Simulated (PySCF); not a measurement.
Intended: C₄H₁₂Ge, charge -1, doublet, at the geometry of the source list (a state made from the parent by changing its charge; the spin is typed, not shown lowest) (in this run its highest filled SCF level lies above zero, so its values depend strongly on the basis, on diffuse functions most of all), HF/6-31G with spin polarisation of the paired electrons allowed, run with PySCF.

Here is a job for PySCF.
```python
from pyscf import gto, scf

mol = gto.Mole()
mol.atom = '''
    Ge    0.73830000    1.69310000    0.19690000
    C    -0.05660000   -0.13480000   -0.01790000
    C    -0.23480000   -0.76880000    1.35770000
    C     0.87540000   -0.99630000   -0.86300000
    C    -1.41360000   -0.01690000   -0.70370000
    H     1.96980000    1.67370000    1.04740000
    H     1.12640000    2.30020000   -1.12050000
    H    -0.22250000    2.64310000    0.84550000
    H    -0.66120000   -1.77000000    1.26630000
    H     0.72300000   -0.85220000    1.86990000
    H    -0.90450000   -0.16830000    1.97240000
    H     1.84840000   -1.09430000   -0.38190000
    H     1.02290000   -0.55210000   -1.84820000
    H     0.45900000   -1.99480000   -0.99710000
    H    -1.30850000    0.41750000   -1.69900000
    H    -2.08280000    0.61920000   -0.11980000
    H    -1.87860000   -0.99840000   -0.80510000
'''
mol.basis = '6-31g'
mol.charge = -1
mol.spin = 1
mol.verbose = 3
mol.build()

mf = scf.RHF(mol)
mf.kernel()
mf.analyze()
```

The log (banner, timings and long lists left out):

```
converged SCF energy = -2233.25799911748
**** MO energy ****
                Roothaan           | alpha              | beta
MO #1   energy= -404.986241542032  | -404.986426742461  | -404.986056341603  occ= 2
MO #2   energy= -51.9219203826118  | -51.9223295374203  | -51.921511227803   occ= 2
MO #3   energy= -46.0120258215562  | -46.0121843922789  | -46.0118672508341  occ= 2
MO #4   energy= -46.0120155900132  | -46.0121755669356  | -46.0118556130908  occ= 2
MO #5   energy= -46.0118724290941  | -46.0126144092663  | -46.011130448922   occ= 2
MO #6   energy= -11.0675611499733  | -11.0676954108143  | -11.0674268891322  occ= 2
MO #7   energy= -11.0673100906955  | -11.067441998087   | -11.067178183304   occ= 2
MO #8   energy= -11.0671203294938  | -11.0672587273761  | -11.0669819316114  occ= 2
MO #9   energy= -11.0452573765554  | -11.0474418283241  | -11.0430729247829  occ= 2
MO #10  energy= -6.95979794077386  | -6.96064052975156  | -6.95895535179613  occ= 2
MO #11  energy= -4.93622109166808  | -4.93683475744301  | -4.93560742589318  occ= 2
MO #12  energy= -4.93620299386461  | -4.93681959287707  | -4.9355863948522   occ= 2
MO #13  energy= -4.93439714702101  | -4.93534408520204  | -4.93345020884318  occ= 2
MO #14  energy= -1.38946045297701  | -1.38995887933885  | -1.38896202661519  occ= 2
MO #15  energy= -1.38944129602454  | -1.38998525271186  | -1.38889733933275  occ= 2
MO #16  energy= -1.3892503812078   | -1.39141953599464  | -1.38708122643536  occ= 2
MO #17  energy= -1.38628749391137  | -1.38673971618524  | -1.3858352716375   occ= 2
MO #18  energy= -1.38628479001524  | -1.38672983739     | -1.38583974264065  occ= 2
MO #19  energy= -0.931434551591712 | -0.934108915841932 | -0.92876018661514  occ= 2
MO #20  energy= -0.788004658866485 | -0.788822895392881 | -0.78718642234049  occ= 2
MO #21  energy= -0.787580727548191 | -0.788390933348628 | -0.786770521748085 occ= 2
MO #22  energy= -0.606167435228226 | -0.61078571789607  | -0.601549149430964 occ= 2
MO #23  energy= -0.524722384705498 | -0.530355602942912 | -0.519089165341745 occ= 2
MO #24  energy= -0.449094696251052 | -0.450033471125261 | -0.448155921397377 occ= 2
MO #25  energy= -0.448355916577171 | -0.449305429902595 | -0.447406403262715 occ= 2
MO #26  energy= -0.443999656695107 | -0.449254904322806 | -0.438744411952634 occ= 2
MO #27  energy= -0.395123148136828 | -0.395772368715574 | -0.394473927571309 occ= 2
MO #28  energy= -0.394273902493462 | -0.394916787516674 | -0.393631017471593 occ= 2
MO #29  energy= -0.367407681279697 | -0.367695226428737 | -0.367120136138234 occ= 2
MO #30  energy= -0.308285862540334 | -0.309621297963197 | -0.306950427117715 occ= 2
MO #31  energy= -0.308213950982324 | -0.309543799614353 | -0.306884102350718 occ= 2
MO #32  energy= -0.258017480098986 | -0.26246313341111  | -0.253571826788047 occ= 2
MO #33  energy= -0.2574709180493   | -0.261915440139643 | -0.253026395974308 occ= 2
MO #34  energy= -0.206389470349454 | -0.218194900961711 | -0.194584065641469 occ= 2
MO #35  energy= 0.241946670381787  | 0.123200224233836  | 0.360693303852255  occ= 1
MO #36  energy= 0.355022955933199  | 0.34678277018735   | 0.363262933641873  occ= 0
MO #37  energy= 0.360607041730585  | 0.356485650784173  | 0.364728435174356  occ= 0
MO #38  energy= 0.36078129300807   | 0.356710209872226  | 0.36485237508191   occ= 0
MO #39  energy= 0.423142322496533  | 0.418784404974222  | 0.427500238390668  occ= 0
MO #40  energy= 0.435101389842996  | 0.433576966651294  | 0.436625813064191  occ= 0
MO #41  energy= 0.435424487661645  | 0.43389186319806   | 0.436957112141121  occ= 0
MO #42  energy= 0.462701587428086  | 0.461000435443663  | 0.464402739411376  occ= 0
MO #43  energy= 0.463028612735038  | 0.461381515267324  | 0.464675710241643  occ= 0
 ** Mulliken atomic charges  **
charge of    0Ge =     -0.19358
charge of    1C =     -0.26504
charge of    2C =     -0.28818
charge of    3C =     -0.28822
charge of    4C =     -0.28758
charge of    5H =     -0.10150
charge of    6H =     -0.10156
charge of    7H =     -0.10274
charge of    8H =      0.05659
charge of    9H =      0.07718
charge of   10H =      0.07603
charge of   11H =      0.07568
charge of   12H =      0.07670
charge of   13H =      0.05729
charge of   14H =      0.07549
charge of   15H =      0.07627
charge of   16H =      0.05715

WARN: System has nonzero charge -1; the dipole moment is origin-dependent.
Location of origin: [0. 0. 0.]

Dipole moment(X, Y, Z, Debye): -4.21842, -9.71630, -1.12594
```

Problem. Why isn't this the intended calculation, and what should change?

Solution. A restricted method was typed for an open shell, so PySCF runs ROHF: a valid method, but one that keeps paired α and β electrons in the same spatial orbitals and so leaves out their spin polarisation. The run ends without an error, but with the result of another method (restricted open-shell): -2233.25800 Eh against -2233.25975 Eh for the correct input (1.10 kcal/mol). Signs: <S^2> 0.75 in place of 0.76. Mend: use the unrestricted one.
```diff
-mf = scf.RHF(mol)
+mf = scf.UHF(mol)
 mf.kernel()
```
